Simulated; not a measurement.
# Relative stability

The two ends of one reaction step of CH$_{5}$Cl$_{2}$Ga, closed shell (PBE0-D4/def2-TZVP).

A:

```xyz
9
angstrom
Ga 0.5265 -0.7442 0.1212
C 0.6644 1.1212 -0.4062
Cl 0.2323 -2.3327 -1.2841
Cl 0.7897 -1.4081 2.1394
H -2.1052 -0.4035 0.8264
H -2.2109 -0.6546 0.1281
H 1.7045 1.3488 -0.6489
H 0.0515 1.3064 -1.2884
H 0.3471 1.7667 0.4127
```

B:

```xyz
9
angstrom
Ga -0.2070 -1.6423 0.4772
C 0.0195 1.3646 -0.3964
Cl 0.9046 -2.4194 -1.1690
Cl 0.9080 -1.4180 2.2818
H -1.0699 1.3768 -0.3902
H -1.7281 -1.3871 0.4047
H 0.3840 0.6383 -1.1261
H 0.3896 2.3484 -0.6844
H 0.3993 1.1386 0.6024
```

Computed with an electronic-structure code (basis: def2-TZVPP); correlated methods freeze the cores. Filled d shells of the heavier atoms are correlated. The def2 sets are not built for correlating such inner shells, so the correlated values are less sure here. B3LYP uses VWN-RPA correlation.

Task: Which structure is lower at CCSD(T), and by how much? (To be estimated.)

Result: The calculation gives: B, by 27.4 kJ/mol (electronic energy, against the other). By their contacts, A is a complex of CH₃Cl₂Ga ([CH3][Ga]([Cl])[Cl]) + H₂ and B is a complex of GaHCl₂ ([Cl][GaH][Cl]) + CH₄.

All methods give the same order:

```json
{"method": "SPW92", "E(B) − E(A) (kJ/mol)": "-29.5"}
{"method": "PBE-D4", "E(B) − E(A) (kJ/mol)": "-26.5"}
{"method": "BLYP-D4", "E(B) − E(A) (kJ/mol)": "-27.9"}
{"method": "r2SCAN-D4", "E(B) − E(A) (kJ/mol)": "-28.4"}
{"method": "B97M-V", "E(B) − E(A) (kJ/mol)": "-42.6"}
{"method": "PBE0-D4", "E(B) − E(A) (kJ/mol)": "-29.4"}
{"method": "B3LYP-D4", "E(B) − E(A) (kJ/mol)": "-30.8"}
{"method": "r2SCAN0-D4", "E(B) − E(A) (kJ/mol)": "-30.2"}
{"method": "BHLYP-D4", "E(B) − E(A) (kJ/mol)": "-35.2"}
{"method": "CAM-B3LYP-D4", "E(B) − E(A) (kJ/mol)": "-33.4"}
{"method": "wB97X-V", "E(B) − E(A) (kJ/mol)": "-30.6"}
{"method": "wB97M-V", "E(B) − E(A) (kJ/mol)": "-29.8"}
{"method": "B2PLYP", "E(B) − E(A) (kJ/mol)": "-29.5"}
{"method": "PBE-QIDH", "E(B) − E(A) (kJ/mol)": "-28.2"}
{"method": "RPA on PBE", "E(B) − E(A) (kJ/mol)": "-27.7"}
{"method": "HF", "E(B) − E(A) (kJ/mol)": "-44.9"}
{"method": "MP2", "E(B) − E(A) (kJ/mol)": "-21.4"}
{"method": "CCSD", "E(B) − E(A) (kJ/mol)": "-30.6"}
{"method": "CCSD(T)", "E(B) − E(A) (kJ/mol)": "-27.4"}
```

T1 diagnostic: at most 0.011.

Labels in which every atom is bracketed show which atoms are joined, not bond orders.

For scale, one of the runs: CCSD(T)/def2-TZVPP, 233 basis functions, launched by `dft run in.yaml --threads 8 --pin off --events-out ev --progress --plain --max-ram 19148MiB`. Hardware: 8 CPU threads of an Intel Xeon Platinum 8488C, shared host. Wall time 40 s; peak host memory 3.9 GiB.
